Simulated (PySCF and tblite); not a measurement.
The numbers below are computed, except where a source is named.
C9H11F, numbered as in [CH:1]#[C:2][C@@H:3]1[CH2:4][CH2:5][C@@H:6]2[CH2:7][C@:8]2([F:9])[CH2:10]1.

Free energies: PBE0-D3(BJ)/pcSseg-1 on GFN2-xTB structures plus GFN2-xTB thermal terms, symmetry and mirror images included. Conformers within 2.5 kcal/mol (GFN2-xTB free energy) were kept, 2 at most. GIAO shieldings: PBE0/pcSseg-1. Shifts are against TMS (¹H), TMS (¹³C), CFCl3 (¹⁹F) at the same level; of two unlike H on one atom, a is the less shielded. Codes: tblite and PySCF.

The 6-ring runs over atoms 3–4–5–6–8–10.

```json
{"conformer": "1", "shape": "6-ring half-chair (ring torsions 50, -17, 0, -16, 49, -69°)", "symmetry": "C1", "E(GFN2) kcal/mol": "0.00", "E(DFT) kcal/mol": "0.01"}
{"conformer": "2", "shape": "6-ring half-chair (ring torsions -54, 23, -4, 15, -44, 66°)", "symmetry": "C1", "E(GFN2) kcal/mol": "0.06", "E(DFT) kcal/mol": "0.00"}
```

Problem. How much do the weights at 298.15 K and the averaged shift of H7b depend on how the conformers are weighted?

Solution. 
```json
{"weighting": "DFT energy with thermal terms, symmetry and mirror images (full scheme)", "1 (%)": "58", "2 (%)": "42", "δ (ppm)": "0.52", "rms dipole (D)": "1.67"}
{"weighting": "DFT energy with symmetry and mirror images", "1 (%)": "50", "2 (%)": "50", "δ (ppm)": "0.61", "rms dipole (D)": "1.67"}
{"weighting": "bare DFT energy", "1 (%)": "50", "2 (%)": "50", "δ (ppm)": "0.61", "rms dipole (D)": "1.67"}
{"weighting": "GFN2-xTB energy with symmetry and mirror images", "1 (%)": "52", "2 (%)": "48", "δ (ppm)": "0.58", "rms dipole (D)": "1.67"}
{"weighting": "GFN2-xTB free energy", "1 (%)": "61", "2 (%)": "39", "δ (ppm)": "0.50", "rms dipole (D)": "1.68"}
{"weighting": "leading conformer alone", "1 (%)": "100", "2 (%)": "0", "δ (ppm)": "0.10", "rms dipole (D)": "1.70"}
{"weighting": "equal weights", "1 (%)": "50", "2 (%)": "50", "δ (ppm)": "0.61", "rms dipole (D)": "1.67"}
```

The largest departure from the full scheme, 0.42 ppm, comes with: leading conformer alone.

For its torsions the set is small; conformers may be missing.

The run behind this (21 atoms in its input) took 58 s on one thread of AMD EPYC 9R45. The host was shared, so the time is rough.
